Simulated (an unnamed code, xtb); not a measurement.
Ranking isomers of C4HF5

7 gas-phase structures of C4HF5, from a drawn sample of its isomers (lower ones may exist). Each was relaxed with GFN2-xTB:

A. `F/C=C(\F)C(F)=C(F)F`, a singlet
B. `FC1=C(C(F)(F)F)[C@@H]1F`, a singlet
C. `FC(F)C#CC(F)(F)F`, a singlet
D. `FC1=C[C@]1(F)C(F)(F)F`, a singlet
E. `FC1=C(F)C(F)(F)[C@@H]1F`, a singlet
F. `F/C=C(/F)C(F)=C(F)F`, a singlet
G. `FC(F)(F)C1=CC1(F)F`, a singlet

Estimate their order in r2SCAN-D4/def2-SVP//GFN2-xTB energy at these geometries, lowest first.

Calculated order at r2SCAN-D4/def2-SVP//GFN2-xTB: C (0.000), G (0.045), E (0.048), F (0.294), D (0.342), A (0.360), B (0.494) eV. Less than 1 kcal/mol parts G and E; D and A, so the order within those pairs means little.

Energies above the lowest of each column, in eV; the last columns are at r2SCAN-D4/def2-SVP geometries and were run for some of them only (a dash: not run or not comparable):

```tsv
structure	GFN2-xTB	HF/STO-3G	r2SCAN-D4/def2-SVP//GFN2-xTB	r2SCAN-D4/def2-SVP	CCSD(T)/def2-SVP + ΔMP2/def2-TZVPP
C	0.037	0.684	0.000	0.000	0.000
G	0.470	1.168	0.045	0.034	0.363
E	0.000	0.000	0.048	0.046	0.202
F	0.025	0.793	0.294	0.289	0.587
D	0.725	1.414	0.342	0.316	0.684
A	0.097	0.796	0.360	0.316	–
B	0.699	1.393	0.494	–	–
```

CCSD(T)/def2-SVP + ΔMP2/def2-TZVPP puts C lowest of those it was run on; GFN2-xTB picks E, HF/STO-3G picks E. CCSD(T)/def2-SVP + ΔMP2/def2-TZVPP orders those it was run on as C (0.000), E (0.202), G (0.363), F (0.587), D (0.684) eV. Flexible structures stand in one conformer each, not always the lowest. Frequencies (GFN2-xTB) were run for C, D, E, F, G alone. The ΔMP2 step shifts differences by up to 0.278 eV, which makes them less sure. ΔMP2 is the change of the MP2 energy from the smaller to the larger basis.

Over these structures GFN2-xTB departs from r2SCAN-D4/def2-SVP//GFN2-xTB by 0.232 eV on average once a common shift is removed. The r2SCAN-D4/def2-SVP//GFN2-xTB energy: about 1.7 s on a shared host (unnamed code, xtb 6.7.1).

Hardware used for the timed runs behind this: 4 threads of Arm Neoverse V1. The machines were shared, and the unnamed code was a development build.
